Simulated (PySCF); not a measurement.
C$_{2}$H$_{5}$Si, charge +1, singlet, at a GFN2-xTB geometry (a state made from the parent by changing its charge); PySCF with CASSCF(6,7)/STO-3G.

PySCF was given this input:
```python
from pyscf import gto, scf, mcscf
import numpy

mol = gto.Mole()
mol.atom = '''
    C     1.814314   -0.109253    0.207640
    Si    0.091432   -0.008219    0.006814
    C    -1.750949    0.109995   -0.194257
    H     2.274196   -0.882756    0.810563
    H     2.487443    0.584989   -0.280456
    H    -2.061149    1.150940   -0.350852
    H    -2.094196   -0.479873   -1.054895
    H    -2.266533   -0.262689    0.699941
'''
mol.basis = 'sto-3g'
mol.charge = 1
mol.spin = 0
mol.verbose = 4
mol.build()

mf = scf.RHF(mol)
mf.kernel()
mc = mcscf.CASSCF(mf, 7, 6)
mc.fix_spin_(ss=0.0)
mc.kernel()
occ = numpy.linalg.eigvalsh(mc.fcisolver.make_rdm1(mc.ci, mc.ncas, mc.nelecas))[::-1]
ss = mc.fcisolver.spin_square(mc.ci, mc.ncas, mc.nelecas)[0]
print('natural occupations', occ.round(4), ' <S^2>', round(ss, 4))
```

Problem. What does PySCF print? Leave out banner, timings and long lists.

Solution. 
```
PySCF version 2.14.0

[INPUT] verbose = 4
[INPUT] num. atoms = 8
[INPUT] num. electrons = 30
[INPUT] charge = 1
[INPUT] spin (= nelec alpha-beta = 2S) = 0
[INPUT] symmetry False subgroup None
[INPUT] Mole.unit = angstrom
[INPUT] Symbol           X                Y                Z      unit          X                Y                Z       unit  Magmom
[INPUT]  1 C      1.814314000000  -0.109253000000   0.207640000000 AA    3.428556563964  -0.206458248287   0.392382732505 Bohr   0.0
[INPUT]  2 Si     0.091432000000  -0.008219000000   0.006814000000 AA    0.172781439021  -0.015531659018   0.012876593813 Bohr   0.0
[INPUT]  3 C     -1.750949000000   0.109995000000  -0.194257000000 AA   -3.308814068081   0.207860425072  -0.367092527780 Bohr   0.0
[INPUT]  4 H      2.274196000000  -0.882756000000   0.810563000000 AA    4.297607593581  -1.668167074817   1.531742076706 Bohr   0.0
[INPUT]  5 H      2.487443000000   0.584989000000  -0.280456000000 AA    4.700586020466   1.105468995883  -0.529985029991 Bohr   0.0
[INPUT]  6 H     -2.061149000000   1.150940000000  -0.350852000000 AA   -3.895007111921   2.174961385807  -0.663014190256 Bohr   0.0
[INPUT]  7 H     -2.094196000000  -0.479873000000  -1.054895000000 AA   -3.957456891160  -0.906828544573  -1.993462640173 Bohr   0.0
[INPUT]  8 H     -2.266533000000  -0.262689000000   0.699941000000 AA   -4.283126622289  -0.496410265936   1.322696793354 Bohr   0.0

nuclear repulsion = 89.9623566371924
number of shells = 16
number of NR pGTOs = 72
number of NR cGTOs = 24
basis = sto-3g
ecp = {}

******** <class 'pyscf.scf.hf.RHF'> ********
method = RHF
initial guess = minao
damping factor = 0
level_shift factor = 0
DIIS = <class 'pyscf.scf.diis.CDIIS'>
diis_start_cycle = 1
diis_space = 8
diis_damp = 0
SCF conv_tol = 1e-09
SCF conv_tol_grad = None
SCF max_cycles = 50
direct_scf = True
direct_scf_tol = 1e-13
Set gradient conv threshold to 3.16228e-05
Initial guess from minao.
init E= -363.15699457967
  HOMO = -0.133515626190901  LUMO = 0.0717083299865997  gap/eV = 5.58443
cycle= 1 E= -362.942428454753  delta_E= 0.215  |g|= 0.362  |ddm|= 3.33
  HOMO = -0.445994951774141  LUMO = -0.130531892535714  gap/eV = 8.58419
cycle= 2 E= -362.976134253039  delta_E= -0.0337  |g|= 0.272  |ddm|= 0.912
  HOMO = -0.481778910255038  LUMO = -0.0848880850651137  gap/eV = 10.79995
cycle= 3 E= -363.001548924466  delta_E= -0.0254  |g|= 0.0376  |ddm|= 0.379
  HOMO = -0.473010673045791  LUMO = -0.0734008098598689  gap/eV = 10.87394
cycle= 4 E= -363.002936801048  delta_E= -0.00139  |g|= 0.0138  |ddm|= 0.115
  HOMO = -0.472616139308967  LUMO = -0.0723539473166782  gap/eV = 10.89169
cycle= 5 E= -363.003142432242  delta_E= -0.000206  |g|= 0.00661  |ddm|= 0.0438
  HOMO = -0.4723059666407  LUMO = -0.0708854179967993  gap/eV = 10.92321
cycle= 6 E= -363.003194672983  delta_E= -5.22e-05  |g|= 0.00172  |ddm|= 0.0295
  HOMO = -0.472041215010197  LUMO = -0.070129818977124  gap/eV = 10.93657
cycle= 7 E= -363.003197195955  delta_E= -2.52e-06  |g|= 0.000162  |ddm|= 0.00768
  HOMO = -0.472003127673164  LUMO = -0.0701608740953247  gap/eV = 10.93468
cycle= 8 E= -363.003197216249  delta_E= -2.03e-08  |g|= 2.8e-05  |ddm|= 0.000362
  HOMO = -0.472010809335988  LUMO = -0.0701676173050302  gap/eV = 10.93471
cycle= 9 E= -363.003197216911  delta_E= -6.62e-10  |g|= 3.58e-06  |ddm|= 8.43e-05
  HOMO = -0.472008662525587  LUMO = -0.0701671490527186  gap/eV = 10.93466
Extra cycle  E= -363.003197216918  delta_E= -7.11e-12  |g|= 1.34e-06  |ddm|= 6.4e-06
converged SCF energy = -363.003197216918

******** <class 'pyscf.mcscf.mc1step.CASSCF'> ********
CAS (3e+3e, 7o), ncore = 12, nvir = 5
max_cycle_macro = 50
max_cycle_micro = 4
conv_tol = 1e-07
conv_tol_grad = None
orbital rotation max_stepsize = 0.02
orbital rotation threshold for CI restart = 0.01
augmented hessian ah_max_cycle = 30
augmented hessian ah_conv_tol = 1e-12
augmented hessian ah_linear dependence = 1e-14
augmented hessian ah_level shift = 1e-08
augmented hessian ah_start_tol = 2.5
augmented hessian ah_start_cycle = 3
augmented hessian ah_grad_trust_region = 3
kf_trust_region = 3
kf_interval = 4
ci_response_space = 4
ci_grad_trust_region = 3
with_dep4 0
natorb = False
canonicalization = True
sorting_mo_energy = False
ao2mo_level = 2
internal_rotation = False
******** <class 'pyscf.fci.addons.SpinPenaltyFCISolver'> ********
max. cycles = 50
conv_tol = 1e-08
davidson only = True
linear dependence = 1e-12
level shift = 0.001
max iter space = 12
nroots = 1
pspace_size = 400
spin = None
CASCI E = -363.066304498882  S^2 = 0.0000000
Set conv_tol_grad to 0.000316228
macro iter   1 ( 21 JK    4 micro), CASSCF E = -363.079997567347  dE = -1.36930685e-02  S^2 = 0.0000000
               |grad[o]|=0.0376  |grad[c]|=0.0192  |ddm|=0.032  |maxRot[o]|=0.287
macro iter   2 ( 21 JK    4 micro), CASSCF E = -363.088723653239  dE = -8.72608589e-03  S^2 = 0.0000000
               |grad[o]|=0.0263  |grad[c]|=0.0155  |ddm|=0.0496  |maxRot[o]|=0.311
macro iter   3 ( 21 JK    4 micro), CASSCF E = -363.092347168947  dE = -3.62351571e-03  S^2 = 0.0000000
               |grad[o]|=0.0136  |grad[c]|=0.00867  |ddm|=0.00545  |maxRot[o]|=0.288
macro iter   4 ( 21 JK    4 micro), CASSCF E = -363.095786785960  dE = -3.43961701e-03  S^2 = 0.0000000
               |grad[o]|=0.00936  |grad[c]|=0.00997  |ddm|=0.00419  |maxRot[o]|=0.314
macro iter   5 ( 21 JK    4 micro), CASSCF E = -363.099367064470  dE = -3.58027851e-03  S^2 = 0.0000000
               |grad[o]|=0.00821  |grad[c]|=0.00904  |ddm|=0.0044  |maxRot[o]|=0.315
macro iter   6 ( 21 JK    4 micro), CASSCF E = -363.101925738271  dE = -2.55867380e-03  S^2 = 0.0000000
               |grad[o]|=0.00693  |grad[c]|=0.00577  |ddm|=0.00338  |maxRot[o]|=0.314
macro iter   7 ( 16 JK    4 micro), CASSCF E = -363.102197653335  dE = -2.71915064e-04  S^2 = 0.0000000
               |grad[o]|=0.00369  |grad[c]|=0.00288  |ddm|=0.0011  |maxRot[o]|=0.106
macro iter   8 ( 14 JK    4 micro), CASSCF E = -363.102326447109  dE = -1.28793774e-04  S^2 = 0.0000000
               |grad[o]|=0.0028  |grad[c]|=0.00239  |ddm|=0.00078  |maxRot[o]|=0.0241
macro iter   9 (  5 JK    1 micro), CASSCF E = -363.102434909338  dE = -1.08462229e-04  S^2 = 0.0000000
               |grad[o]|=0.00192  |grad[c]|=0.00231  |ddm|=0.000472  |maxRot[o]|=0.051
macro iter  10 (  6 JK    1 micro), CASSCF E = -363.102435293463  dE = -3.84125315e-07  S^2 = 0.0000000
               |grad[o]|=0.000137  |grad[c]|=0.000201  |ddm|=5.48e-05  |maxRot[o]|=0.00264
macro iter  11 (  1 JK    1 micro), CASSCF E = -363.102435293583  dE = -1.20451205e-10  S^2 = 0.0000000
               |grad[o]|=2.09e-05  |grad[c]|=1.28e-05  |ddm|=    0  |maxRot[o]|=    0
1-step CASSCF converged in  11 macro (168 JK  35 micro) steps
CASSCF canonicalization
Density matrix diagonal elements [1.98333151 1.96271949 1.83021323 0.0094256  0.16664603 0.03850754
 0.00915661]
CASSCF energy = -363.102435293583
CASCI E = -363.102435293583  E(CI) = -10.4515928386102  S^2 = 0.0000000
natural occupations [1.9839 1.9628 1.8305 0.1664 0.0383 0.0118 0.0062]  <S^2> 0.0
```
